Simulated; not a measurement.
A set of 12 reactions (ligand exchange), with CCSD(T)/CBS values in kJ/mol:

```csv
reaction,ΔE
`BCI` + `CC(O)F` → `BOC(C)F` + `CI`,-103.2
`CS[SiH2]O` + CH₃OH → `CO[SiH2]SC` + H₂O,-6.4
`[OH][Ge]([OH])([SiH3])[GeH3]` + `C=C[SiH2]S` → `C=C[SiH2][S][GeH3]` + `[OH][GeH]([OH])[SiH3]`,-19.1
`N=C([SiH3])Cl` + `OC(O)O` → `OC(O)O[SiH3]` + `N=CCl`,-78.2
`C/N=C(\C)BO` + `OCS` → `OBSCO` + `C/C=N/C`,-87.1
`[BH2][SnH]([OH])[F]` + H₂Te → `B[TeH]` + `[OH][SnH2][F]`,-85.7
`O=CC(O)[SiH3]` + `C=C(N)S` → `C=C(N)S[SiH3]` + `O=CCO`,-71.7
`O[SiH2]S[SiH3]` + `O[SiH](Cl)Cl` → `O[SiH2]O[SiH](Cl)Cl` + `[SiH3]S`,-53.7
`[SiH3]C([SiH3])(Cl)Cl` + `[OH][Al]([O][SiH3])[O][SiH3]` → `[SiH3][O][Al]([O][SiH3])[O][SiH3]` + `[SiH3]C(Cl)Cl`,-108.7
`O[SiH2]C[SiH](O)F` + `O[Si](O)(O)S` → `O[SiH2]S[Si](O)(O)O` + `C[SiH](O)F`,-55.8
`[SiH3]B1NC1[SeH]` + PH₃ → `P[SeH]` + `[SiH3]B1CN1`,-46.4
`[CH3][Mg][NH2]` + H₂S → `[NH2][Mg][SH]` + CH₄,-151.1
```

Isolated molecules relaxed with PBE0-D4/def2-TZVP; ΔE leaves out vibrations. CCSD(T)/CBS adds triple-zeta CCSD(T) − MP2 to the extrapolated MP2 energy (def2 sets, frozen cores). This one scheme is used for every species. Double bonds are as drawn, so ΔE can hold a change between cis and trans. Functionals use def2-TZVPP. B3LYP here is the variant with VWN-RPA as its local correlation; programs differ in this. Elements past krypton have def2 core potentials. For Ge, I, Mg, Se, Sn, Te outer-core shells are correlated without core-valence functions, which leaves a few kJ/mol of doubt a bond. Scalar relativity is left out up to krypton. Each species was taken in one conformer, which may not be the lowest. Close contacts that the SMILES don't draw, and that count in the energies: I···B 2.50 Å in `BCI`.

**Question.** Give the mean, mean absolute and largest difference (level minus CCSD(T)/CBS, kJ/mol) for: PBE-D4, PBE0-D4, B3LYP-D4, ωB97X-V, ωB97M-V, B2PLYP, PBE, PBE0, B3LYP, HF/def2-TZVPP, MP2/def2-TZVPP, MP2/def2-QZVPP, MP2/CBS(def2), CCSD/CBS(def2). (An estimate is asked.)

**Answer.** Computed: 
```json
{"level": "PBE-D4", "mean": "4.2", "mean absolute": "7.5", "largest": "16.9"}
{"level": "PBE0-D4", "mean": "1.1", "mean absolute": "4.4", "largest": "11.4"}
{"level": "B3LYP-D4", "mean": "-1.1", "mean absolute": "3.2", "largest": "-9.4"}
{"level": "ωB97X-V", "mean": "-0.7", "mean absolute": "2.6", "largest": "-8.2"}
{"level": "ωB97M-V", "mean": "0.0", "mean absolute": "1.6", "largest": "-4.4"}
{"level": "B2PLYP", "mean": "-1.7", "mean absolute": "3.9", "largest": "-9.7"}
{"level": "PBE", "mean": "4.3", "mean absolute": "7.8", "largest": "16.9"}
{"level": "PBE0", "mean": "1.2", "mean absolute": "4.8", "largest": "11.7"}
{"level": "B3LYP", "mean": "-1.0", "mean absolute": "6.2", "largest": "-14.3"}
{"level": "HF/def2-TZVPP", "mean": "-10.3", "mean absolute": "14.8", "largest": "-40.4"}
{"level": "MP2/def2-TZVPP", "mean": "-1.1", "mean absolute": "2.9", "largest": "6.0"}
{"level": "MP2/def2-QZVPP", "mean": "-1.5", "mean absolute": "3.0", "largest": "-5.1"}
{"level": "MP2/CBS(def2)", "mean": "-1.4", "mean absolute": "3.4", "largest": "-5.1"}
{"level": "CCSD/CBS(def2)", "mean": "-1.0", "mean absolute": "2.8", "largest": "-6.6"}
```

The largest T1 diagnostic in the set is 0.015, for `B[TeH]` (customary mark 0.02).

CCSD(T)/CBS is a level of theory with its own doubt, and the functionals carry their triple-zeta basis error, so these figures describe this set and don't rank the functionals.

Wall times of runs on species here (3 to 16 atoms): PBE-D4/def2-TZVPP single point (48 runs), 0.2 to 11 s each on 2 to 8 threads, plus one NVIDIA H100 GPU for 7 of the runs; B3LYP-D4/def2-TZVPP single point (48 runs), 0.25 to 12 s each on 2 to 8 threads, plus one NVIDIA H100 GPU for 7 of the runs; B97M-V/def2-TZVPP single point (39 runs), 0.55 to 19 s each on 2 to 8 threads, plus one NVIDIA H100 GPU for 3 of the runs; CCSD(T)/def2-QZVPP single point (9 runs), 1.4 s to 7.5 min each on 2 to 4 threads, plus one NVIDIA H100 GPU for one of the runs; PBE0-D4/def2-TZVP relaxation (48 runs), 0.6 s to 2.6 min each on 2 to 8 threads, plus one NVIDIA H100 GPU for 7 of the runs; PBE0-D4/def2-TZVP vibrational analysis (38 runs), 0.8 s to 4.1 min each on 2 to 8 threads, plus one NVIDIA H100 GPU for 3 of the runs. They ran on various AMD EPYC, Arm Neoverse and Intel Xeon processors (where recorded). Some hosts and some GPUs were shared, so the times are rough. The program was a development build.
